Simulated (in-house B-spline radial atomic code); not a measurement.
## Ionising the polonium ion Po⁵⁺ with different functionals

Computed with an all-electron radial atomic-structure program (B-spline basis): scalar-relativistic (spin-free X2C) Hamiltonian, Fermi nucleus of rms radius 5.5628 fm, spin-polarised at highest spin, spherical fractional occupations for the functionals, the average over the highest-spin determinants for Hartree-Fock. The ionisation energy is the difference of two self-consistent energies, [Xe] 4f14 5d10 6s1 → [Xe] 4f14 5d10, without Breit or QED terms; ε is the level of the shell that loses the electron (its least bound occupied spin orbital). There is no spin-orbit coupling in this Hamiltonian.

| method | rung | ΔSCF (eV) | -ε(6s) (eV) |
| --- | --- | --- | --- |
| Hartree-Fock | Hartree-Fock | 69.13 | 69.39 |
| HF fractional | Hartree-Fock | 69.13 | 69.39 |
| LDA VWN5 | LDA | 72.28 | 66.49 |
| LDA PW92 | LDA | ? | ? |
| LDA exchange-only | LDA | 70.91 | 65.20 |
| PBE | GGA | 71.76 | 65.99 |
| PBEsol | GGA | 71.79 | 66.09 |
| BLYP | GGA | 71.93 | 66.07 |
| RPBE | GGA | 71.56 | 65.81 |
| PW91 | GGA | 71.89 | 66.13 |
| BP86 | GGA | 71.82 | 66.15 |
| AM05 | GGA | 71.77 | 66.09 |
| OLYP | GGA | 71.60 | 65.86 |
| TPSS | meta-GGA | 71.29 | 65.69 |
| SCAN | meta-GGA | 71.44 | 66.23 |
| r2SCAN | meta-GGA | 71.32 | 66.15 |
| revTPSS | meta-GGA | 71.21 | 65.68 |
| PBE0 | global hybrid | 71.30 | 67.08 |
| B3LYP | global hybrid | 71.74 | 67.10 |
| TPSSh | global hybrid | 71.15 | 66.15 |
| BHandHLYP | global hybrid | 71.06 | 68.21 |
| r2SCAN0 | global hybrid | 71.08 | 67.28 |
| B97-1 | global hybrid | 71.17 | 66.65 |
| HSE06 | range-separated hybrid | ? | ? |
| wB97X | range-separated hybrid | 70.68 | 69.19 |
| CAM-B3LYP | range-separated hybrid | 71.66 | 68.78 |
| LC-wPBE | range-separated hybrid | 71.26 | 70.00 |

Question: What does LDA PW92 give?

Answer: ΔSCF 72.27 eV, and -ε(6s) = 66.48 eV.

Question: What does HSE06 give?

Answer: ΔSCF 71.31 eV, and -ε(6s) = 66.67 eV.

Question: Among the functionals, which spreads more, the ΔSCF values or the orbital energies?

Answer: The orbital energies: ΔSCF values span about 1.59 eV and the orbital energies 4.80 eV.

Question: How do they compare with the NIST value?

Answer: NIST lists 69 eV ± 2 (tabulated theory, ground level to ground level). Errors run from +0.03 to +3.18 eV; all lie within about twice that uncertainty, so the table can't rank the methods. Hartree-Fock also lacks correlation.

Run times: 27 timed runs behind this took 0.35 to 3.6 s of wall time each (median 0.61 s), on one thread (processor not recorded).
